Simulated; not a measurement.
Coupled-cluster diagnostics for Al(PMe2H)H3 (C₂H₁₀AlP).

Geometry of the singlet (PBE-D4/def2-SVP):

Cartesian coordinates in Å:
```
Al 1.118 -1.661 1.105
P -0.364 0.167 0.353
C 0.541 1.705 -0.100
C -1.351 -0.268 -1.139
H -1.372 0.666 1.239
H 1.056 2.096 0.799
H -0.132 2.482 -0.511
H 1.313 1.443 -0.851
H -0.653 -0.603 -1.931
H -2.021 -1.114 -0.891
H -1.951 0.587 -1.509
H 1.952 -1.682 -0.287
H 0.038 -2.839 1.338
H 1.826 -0.978 2.384
```

Correlated methods freeze 12 core orbitals.

Question: Estimate the CCSD(T) correlation energy, the shares of MP2 and (T), T1 and the reference's ⟨S²⟩ for: charge 0, singlet, own geometry in def2-TZVP; and the rough time on 4 threads of Arm Neoverse V1 on a shared host.

Answer: 
```
                          state      basis  correlation (eV)  MP2 share (%)  (T) share (%)     T1  ⟨S²⟩ (pure)  wall time
charge 0, singlet, own geometry  def2-TZVP           -18.702           85.9            3.5  0.011  0.00 (0.00)       45 s
```
Customary marks for T1 are 0.02 (closed shells), 0.045 (open shells) and about 0.05 (3d metals). T1 stays under 0.02 throughout.
